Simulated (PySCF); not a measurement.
Au(pzH)I, C₃H₄AuIN₂ (singlet state).
Bonds: Au1–N2, Au1–I11, N2–C3, N2–N6, C3–C4, C4–C5, C5–N6. Hydrogens: H7 on C3; H8 on C4; H9 on C5; H10 on N6.

Method: PBE0-D3(BJ)/def2-SVP geometry optimisation, gas phase, def2 core potentials past Kr (PySCF 2.14.0).

List the bond lengths, angles and torsions at this level.

```csv
bond,length (pm)
Au1–N2,207.8
Au1–I11,254.6
N2–C3,133.2
N2–N6,133.3
C3–C4,140.4
C3–H7,108.8
C4–C5,138.4
C4–H8,108.6
C5–N6,134.5
C5–H9,108.7
N6–H10,101.3
```

A selection of angles:
```csv
angle,degrees
N2–Au1–I11,179.8
Au1–N2–C3,130.7
Au1–N2–N6,122.9
C3–N2–N6,106.4
N2–C3–C4,110.1
N2–C3–H7,120.0
C4–C3–H7,129.9
C3–C4–C5,104.9
C3–C4–H8,127.8
C5–C4–H8,127.4
C4–C5–N6,106.8
C4–C5–H9,131.8
N6–C5–H9,121.5
N2–N6–C5,111.9
N2–N6–H10,119.4
C5–N6–H10,128.7
```

Dihedral angles: Au1–N2–C3–C4 180° (antiperiplanar); Au1–N2–N6–C5 180° (antiperiplanar); N2–C3–C4–C5 0° (synperiplanar); C3–C4–C5–N6 0° (synperiplanar); C4–C5–N6–N2 0° (synperiplanar).

The 7 heavy atoms lie in one plane (0.001 Å rms). N6 (nitrogen bonded to C, N and H) is planar (angles 128.7°, 119.4° and 111.9°, sum 360.0°, 0.00 Å off the plane of its three neighbours). Au1 (gold bonded to I and N) is linear (angle 179.8°). The C–C distances run from 1.384 Å (C4–C5) to 1.404 Å (C3–C4), a spread of 0.020 Å. N2 (nitrogen bonded to Au, C and N) is planar (angles 130.7°, 122.9° and 106.4°, sum 360.0°, 0.00 Å off the plane of its three neighbours).

Point group: Cs (tolerance 0.08 Å). PBE0-D3(BJ)/def2-SVP frequencies: not computed here.

Cost: the PBE0-D3(BJ)/def2-SVP geometry optimisation behind this (11 atoms in its input) needed 2.1 min (wall time) on one thread of Arm Neoverse V1, with a peak memory of 0.58 GiB. The host was shared with other jobs, which can slow a run.
